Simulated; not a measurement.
Computed with an electronic-structure code.

`C/C=C(\C)Br` at its PBE0-D4/def2-TZVP geometry, where that method's forces vanish. Total charge 0; spin multiplicity 1.

```
atom   x (Å)   y (Å)   z (Å)
  C1  -0.749  -0.382  -1.441
  C2  -0.969   0.270  -0.118
  C3  -0.072   0.396   0.852
  C4   1.343  -0.058   0.884
 Br5  -0.603   1.274   2.461
  H6  -0.938   0.329  -2.252
  H7   0.260  -0.772  -1.564
  H8  -1.451  -1.210  -1.579
  H9  -1.961   0.674   0.054
 H10   1.505  -0.753   1.711
 H11   2.016   0.789   1.038
 H12   1.620  -0.556  -0.046
```

Task: For each bond, give half the difference of the two atoms' forces along it (eV/Å; positive pushes the atoms apart) under PBE-D4, r2SCAN-D4, B3LYP-D4, ωB97M-V in def2-TZVPP. (Best estimate.)

Result: The calculation gave: 
| bond | length (Å) | PBE-D4 | r2SCAN-D4 | B3LYP-D4 | ωB97M-V |
| --- | --- | --- | --- | --- | --- |
| C1–C2 | 1.491 | -0.16 | 0.03 | 0.18 | 0.29 |
| C1–H6 | 1.094 | 0.12 | -0.02 | -0.06 | -0.11 |
| C1–H7 | 1.089 | 0.13 | -0.04 | -0.06 | -0.09 |
| C1–H8 | 1.094 | 0.12 | -0.02 | -0.06 | -0.11 |
| C2–C3 | 1.327 | 0.39 | 0.13 | -0.11 | -0.24 |
| C2–H9 | 1.085 | 0.03 | -0.09 | -0.11 | -0.09 |
| C3–C4 | 1.486 | -0.18 | -0.05 | 0.11 | 0.28 |
| C3–Br5 | 1.908 | 0.16 | 0.20 | 0.32 | 0.07 |
| C4–H10 | 1.093 | 0.12 | -0.02 | -0.06 | -0.09 |
| C4–H11 | 1.093 | 0.12 | -0.02 | -0.06 | -0.09 |
| C4–H12 | 1.090 | 0.13 | -0.02 | -0.08 | -0.11 |

B3LYP here is the variant with VWN-RPA as its local correlation; programs differ in this.

Wall times of runs on this molecule (12 atoms): PBE-D4/def2-TZVPP single point, 3.3 s; PBE0-D4/def2-TZVPP single point, 4.1 s; B3LYP-D4/def2-TZVPP single point, 6.5 s; r2SCAN-D4/def2-TZVPP single point, 6.5 s; wB97M-V/def2-TZVPP single point, 16 s; PBE0-D4/def2-TZVP relaxation, 26 s. They ran on 4 threads of Arm Neoverse V1. The hosts were shared, and the program was a development build.
